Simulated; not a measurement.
Reactions of C2H8O2Si2 (`O[SiH](O)C=C[SiH3]`).

Program: an electronic-structure code. Geometries: PBE0-D4/def2-TZVP. ΔE: electronic, gas phase. CCSD(T)/CBS adds triple-zeta CCSD(T) − MP2 to the extrapolated MP2 energy (def2 sets, frozen cores). This one scheme is used for every species. Double bonds are as drawn, so ΔE can hold a change between cis and trans. def2 core potentials past Kr. For Ge, I, In outer-core shells are correlated without core-valence functions, which leaves a few kJ/mol of doubt a bond. Scalar relativity is left out up to krypton. Each species was taken in one conformer, which may not be the lowest.

```tsv
reaction	MP2/CBS(def2) (kJ/mol)
`O[SiH](O)/C=C/[SiH3]` + `[NH2][GeH3]` → `O[SiH](O)[NH][GeH3]` + `C=C[SiH3]`	-83
`O[SiH](O)/C=C/[SiH3]` → `O/C=C/[SiH3]` + `O[SiH]`	371
`O[SiH](O)/C=C/[SiH3]` → `C=C[SiH2][SiH](O)O`	22
`O[SiH](O)/C=C/[SiH3]` + `[SiH3][SiH2]CCl` → `O[SiH](O)[SiH2][SiH3]` + `[SiH3]/C=C\CCl`	31
`O[SiH](O)/C=C/[SiH3]` + H₂S → `O[SiH](O)S` + `C=C[SiH3]`	-64
`O[SiH](O)/C=C/[SiH3]` + `OC(O)[O][GeH3]` → `OC(O)O[SiH3]` + `O[SiH](O)/C=[CH]\[GeH3]`	-46
`O[SiH](O)/C=C/[SiH3]` + `ClCI` → `[SiH3]C(Cl)I` + `C=C[SiH](O)O`	-8
`O[SiH](O)/C=C/[SiH3]` → `O[Si@H]1C[Si@@H](O)C1`	-117
`O[SiH](O)/C=C/[SiH3]` + `[SiH3]Cl` → `O[SiH](O)/C=C\[SiH2]Cl` + SiH₄	-11
`O[SiH](O)/C=C/[SiH3]` + `[OH][In]([OH])[Cl]` → `[OH][In]([Cl])[O][SiH3]` + `C=C[SiH](O)O`	-106
```

Question: Give the CCSD(T)/CBS values in the same order. (An estimate is asked.)

Answer: Computed: -83, 350, 17, 27, -61, -45, -5, -101, -11, -106 kJ/mol.

Largest T1 diagnostic: 0.016, for `[OH][In]([OH])[Cl]`.

Wall-clock times of runs on species here (3 to 14 atoms): PBE0-D4/def2-TZVP relaxation (24 runs), 0.6 s to 3.7 min each on 2 to 4 threads, plus one NVIDIA H100 GPU for 6 of the runs; PBE0-D4/def2-TZVP vibrational analysis (13 runs), 2.9 s to 4.5 min each on 2 to 4 threads. They ran on various AMD EPYC and Arm Neoverse processors (where recorded). Some hosts and some GPUs were shared, and the program was a development build.
